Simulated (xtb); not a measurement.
F6Ga2, singlet, geometry from GFN2-xTB (such geometries of metal compounds can be far from the true shape).

xtb was given this input:
```
$ xtb mol.xyz --gfn 2 --json

# file mol.xyz
8

Ga     1.49344087    -0.01219312     0.00487667
Ga    -1.49344087     0.01219312    -0.00487667
F      0.00997629     1.22366173     0.00435718
F      2.24652535    -0.02381665     1.54492966
F      2.25665567    -0.01294933    -1.53022501
F     -0.00997629    -1.22366173    -0.00435718
F     -2.25665567     0.01294933     1.53022501
F     -2.24652535     0.02381665    -1.54492966
```

Problem. Estimate the dipole moment that GFN2-xTB in xtb returns for this input.

Solution. 0.00 D

Problem. Give the total energy at the level GFN2-xTB.

Solution. -31.1321 Eh

Problem. Predict the partial charges in atom order from GFN2-xTB.

Solution. Ga1 0.43, Ga2 0.43, F3 -0.15, F4 -0.14, F5 -0.14, F6 -0.15, F7 -0.14, F8 -0.14

Problem. Predict the HOMO-LUMO gap from GFN2-xTB.

Solution. 5.22 eV
